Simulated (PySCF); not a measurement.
Species: Cu(IH)(SeMe), C4H7CuN2Se (singlet state).
SMILES: `C[Se][Cu]<-[c-]1[nH]cc[nH+]1`

The closed-shell ground state was solved at several levels (PySCF, density fitting, gas phase). Geometry: PBE0-D3(BJ)/def2-SVP; no solvent, vibrations or thermal averaging. Relativistic effects, spin–orbit coupling among them, are left out although an element past zinc is present.

```json
{"level": "B3LYP/pcSseg-1 (pcSseg-2 on Cu)", "basis functions": "251", "HOMO (eV)": "-4.17", "LUMO (eV)": "-0.72", "gap (eV)": "3.45", "dipole (D)": "10.41"}
{"level": "CAM-B3LYP/def2-SVPD", "basis functions": "251", "HOMO (eV)": "-5.84", "LUMO (eV)": "0.27", "gap (eV)": "6.11", "dipole (D)": "10.80"}
{"level": "PBE/pcJ-1 (pcSseg-1 on Cu, pcSseg-1 on Se)", "basis functions": "318", "HOMO (eV)": "-3.34", "LUMO (eV)": "-1.39", "gap (eV)": "1.95", "dipole (D)": "9.98"}
{"level": "PBE0/pcSseg-1 (pcSseg-2 on Cu)", "basis functions": "251", "HOMO (eV)": "-4.43", "LUMO (eV)": "-0.53", "gap (eV)": "3.90", "dipole (D)": "10.60"}
```

(1) What might PBE/pcSseg-1 (pcSseg-2 on Cu) (251 basis functions) give for the same quantities?

(2) In the pcSseg-1 (pcSseg-2 on Cu) basis, how does the gap go with the fixed share of exact exchange?

(3) How far do the dipole and the HOMO energy spread over the levels?

Answers

(1) HOMO -3.39 eV, LUMO -1.45 eV, gap 1.94 eV, dipole 9.91 D.

(2) PBE (0 %) 1.94 eV; B3LYP (20 %) 3.45 eV; PBE0 (25 %) 3.90 eV. Each rise in the share widens the gap here.

(3) The dipole runs from 9.91 to 10.80 D (mean 10.34 D) and the HOMO from -5.84 to -3.34 eV.

Timing: 5 timed runs behind this (inputs of 15 atoms) needed 1.8 to 8 min of wall time each (median 2.6 min), on one thread of Arm Neoverse N1. Among them: B3LYP/pcSseg-1 Cu:pcSseg-2 NMR shielding, 1.8 min; PBE0/pcSseg-1 Cu:pcSseg-2 NMR shielding, 2.4 min; PBE/pcSseg-1 Cu:pcSseg-2 NMR shielding, 2.6 min; TDDFT CAM-B3LYP/def2-SVPD, 8 min. The times give a sense of scale, and aren't a controlled comparison. The hosts were shared, so the times are rough.
